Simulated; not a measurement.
All-electron atom: the fermium ion Fm3+ in [Rn] 5f11.

All-electron calculation, Dirac Kohn-Sham, RPBE, spin-unpolarised, spherical densities, point nucleus; open shells are shared between the two j in proportion to 2j + 1. Program: a radial shooting solver on a logarithmic mesh with Libxc functionals.

Energy parts (eV):
part                       energy
total                  -950287.59
kinetic                1232678.80
electron-nucleus      -2514722.19
Hartree                 347037.81
exchange-correlation    -15282.00

Orbitals (lengths in bohr, moments of r in powers of bohr):
orbital     occ.  eigenvalue (eV)       <r^4>   <1/r>  small-component weight
1s1/2          2        -142602.1   1.229e-07   145.0                1.56e-01
2s1/2          2        -27537.03  0.00001595   37.36                3.74e-02
2p1/2          2        -26603.15   8.894e-06   37.15                3.75e-02
2p3/2          4        -20747.14  0.00001968   25.12                3.05e-02
3s1/2          2        -7151.100   0.0005673   13.41                1.30e-02
3p1/2          2        -6730.504   0.0004745   13.27                1.29e-02
3p3/2          4        -5351.555   0.0008439   10.07                1.08e-02
3d3/2          4        -4716.149   0.0005222   9.976                1.07e-02
3d5/2          6        -4451.785   0.0006115   9.396                1.03e-02
4s1/2          2        -1928.359     0.01106   5.744                4.86e-03
4p1/2          2        -1735.047     0.01104   5.618                4.75e-03
4p3/2          4        -1360.702     0.01838   4.524                3.95e-03
4d3/2          4        -1062.985     0.01836   4.351                3.74e-03
4d5/2          6        -996.6712     0.02098   4.147                3.55e-03
4f5/2          6        -604.3933     0.01953   3.908                3.21e-03
4f7/2          8        -585.9747     0.02081   3.832                3.13e-03
5s1/2          2        -465.6259      0.1802   2.604                1.69e-03
5p1/2          2        -386.2593      0.2087   2.486                1.58e-03
5p3/2          4        -289.3634      0.3518   2.067                1.28e-03
5d3/2          4        -175.0041      0.5401   1.849                1.06e-03
5d5/2          6        -160.6736      0.6288   1.767                9.94e-04
5f5/2    4.71429         -35.6147       3.541   1.267                5.48e-04
5f7/2    6.28571         -33.5310       4.074   1.230                5.21e-04
6s1/2          2         -88.9532       4.219   1.090                4.16e-04
6p1/2          2         -65.0470       6.580  0.9717                3.37e-04
6p3/2          4         -49.3296       12.88  0.7961                2.39e-04
6d3/2          0         -24.0959       54.84  0.5559                1.15e-04
6d5/2          0         -22.9721       64.93  0.5286                1.04e-04
7s1/2          0         -24.5909       129.1  0.4294                7.58e-05
7p1/2          0         -19.2528       223.2  0.3732                5.92e-05
7p3/2          0         -16.7326       352.7  0.3328                5.06e-05

The highest occupied level is 5f7/2 at -33.531 eV. Summed over all electrons, <r^2> = 48.15 bohr^2, which gives a Langevin (diamagnetic) susceptibility term of -38.1 x 10^-6 cm^3/mol. The density falls to 0.001 e/bohr^3 at r = 3.33 bohr.

The calculation behind this took 0.33 s (wall time) on one thread of Arm Neoverse N1. The host was shared with other jobs.
